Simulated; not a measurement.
Reactions of C2H6GeOSi (`[OH][GeH2][C]#C[SiH3]`).

Program: an electronic-structure code. Geometries: PBE0-D4/def2-TZVP. ΔE: electronic, gas phase. CCSD(T)/CBS is the MP2 limit (def2-TZVPP, def2-QZVPP) plus CCSD(T) − MP2 in def2-TZVPP, frozen cores. This one scheme is used for every species. Functionals use def2-TZVPP. def2 core potentials past Kr. For Ge, Se, Te outer-core shells are correlated without core-valence functions, which leaves a few kJ/mol of doubt a bond. Scalar relativity is left out up to krypton. One conformer a species, not always the lowest.

| reaction | CCSD(T)/CBS(def2) (kJ/mol) |
| --- | --- |
| `[OH][GeH2][C]#C[SiH3]` + disilane → `[OH][GeH2][SiH2][SiH3]` + `C#C[SiH3]` | ? |
| `[OH][GeH2][C]#C[SiH3]` + `SS` → `[SiH3]SS` + `C#[C][GeH2][OH]` | -17 |
| `[OH][GeH2][C]#C[SiH3]` + `O[SiH2][TeH]` → `[OH][GeH2][TeH]` + `O[SiH2]C#C[SiH3]` | ? |
| `[OH][GeH2][C]#C[SiH3]` + `CO[SiH](O)S` → `CO[SiH](O)[GeH2][OH]` + `[SiH3]C#CS` | 120 |
| `[OH][GeH2][C]#C[SiH3]` + silanol → `[OH][GeH2][O][SiH3]` + `C#C[SiH3]` | ? |
| `[OH][GeH2][C]#C[SiH3]` + `N[SiH3]` → `[OH][GeH2][SiH3]` + `NC#C[SiH3]` | 108 |
| `[OH][GeH2][C]#C[SiH3]` + `O[SiH2]C#C[SiH2]O` → `O[SiH2]C#[C][GeH2][OH]` + `O[SiH2]C#C[SiH3]` | 0 |
| `[OH][GeH2][C]#C[SiH3]` + `CN[SiH2]F` → `F[SiH2]NC[SiH3]` + `C#[C][GeH2][OH]` | 60 |
| `[OH][GeH2][C]#C[SiH3]` + `[CH3][Al]([CH3])[OH]` → `O[SiH2]C#[C][GeH2][OH]` + `[CH3][AlH][CH3]` | 56 |
| `[OH][GeH2][C]#C[SiH3]` + `[NH2][AlH][SeH]` → `[SiH3][NH][AlH][SeH]` + `C#[C][GeH2][OH]` | -15 |

**Question.** Fill in the missing values. (An estimate is asked.)

**Answer.** The calculation gave: `[OH][GeH2][C]#C[SiH3]` + disilane → `[OH][GeH2][SiH2][SiH3]` + `C#C[SiH3]`: +5.2 kJ/mol; `[OH][GeH2][C]#C[SiH3]` + `O[SiH2][TeH]` → `[OH][GeH2][TeH]` + `O[SiH2]C#C[SiH3]`: -26.0 kJ/mol; `[OH][GeH2][C]#C[SiH3]` + silanol → `[OH][GeH2][O][SiH3]` + `C#C[SiH3]`: -37.2 kJ/mol.

Largest T1 diagnostic: 0.013, for `[SiH3]C#CS`.

Wall-clock times of runs on species here (4 to 14 atoms): PBE0-D4/def2-TZVPP single point (26 runs), 0.6 to 6.5 s each on 2 to 4 threads, plus one NVIDIA H100 GPU for 2 of the runs; PBE0-D4/def2-TZVP relaxation (26 runs), 4 s to 2.1 min each on 2 to 4 threads, plus one NVIDIA H100 GPU for 2 of the runs; CCSD(T)/def2-QZVPP single point (2 runs), 21 to 49 s each on 2 to 4 threads; PBE0-D4/def2-TZVP vibrational analysis (19 runs), 11 s to 4.7 min each on 2 to 4 threads. They ran on various AMD EPYC, Arm Neoverse and Intel Xeon processors (where recorded). Some hosts and some GPUs were shared, and the program was a development build.
